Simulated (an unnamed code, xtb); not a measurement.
One start, two levels: C3H12Si2 (intended: SMILES CC(C)([SiH3])[SiH3]), all coordinates scaled by 0.85.

```xyz
17

C      1.1155     0.5318     0.5924
C      0.1068    -0.0169    -0.0254
C      0.5302    -0.7924    -0.9843
Si    -0.7593    -0.8709     1.0134
Si    -0.8357     1.1235    -0.6334
H      1.6757    -0.1308     0.9663
H      0.8159     1.0955     1.2891
H      1.6306     1.0488    -0.0077
H     -0.1960    -1.1938    -1.4368
H      1.0801    -1.4782    -0.6379
H      1.0350    -0.2986    -1.6120
H     -0.0479    -1.7724     1.5064
H     -1.1745    -0.1248     1.9263
H     -1.7326    -1.3874     0.4229
H     -1.2504     1.8600     0.2875
H     -0.1849     1.8093    -1.4510
H     -1.8085     0.5973    -1.2158
```
Charge 0, spin multiplicity 1.

With GFN2-xTB as run in xtb the first stationary point (minimum) lies 343.7 kcal/mol below the start; the intended bonds are there; point group C2v.

**Question.** What does PBE-D3(BJ)/def2-TZVP, restricted as run in the unnamed code give from the same start?

**Answer.** The same connectivity: the first stationary point (minimum) lies 303.6 kcal/mol below the start; the intended bonds are there; point group C2v.
Bond lengths (Å): C1–C2 1.543, C1–H6 1.103, C1–H7 1.100, C1–H8 1.103, C2–C3 1.543, C2–Si4 1.896, C2–Si5 1.896, C3–H9 1.100, C3–H10 1.103, C3–H11 1.103, Si4–H12 1.500, Si4–H13 1.497, Si4–H14 1.497, Si5–H15 1.497 (the first ones only); angles (°): C2–C1–H6 111.0, C2–C1–H7 112.3, C2–C1–H8 111.0, H6–C1–H7 107.6, H6–C1–H8 107.1, H7–C1–H8 107.6, C1–C2–C3 110.5, C1–C2–Si4 109.3, C1–C2–Si5 109.3, C3–C2–Si4 109.3, C3–C2–Si5 109.3, Si4–C2–Si5 109.1, C2–C3–H9 112.3, C2–C3–H10 111.0 (the first ones only). PBE-D3(BJ): Another start of this set ends 26.8 kcal/mol lower at this level (C[Si](C)(C)[SiH3]; C3v). Bonds are judged by distance (1.2 times the sum of covalent radii, 1.32 for bridging hydrogen, 1.5 where pieces are held stiffly; atoms across a flat four-ring of two O, N, S or halogen bridges, and doubly bridged s-block atoms, are not joined).
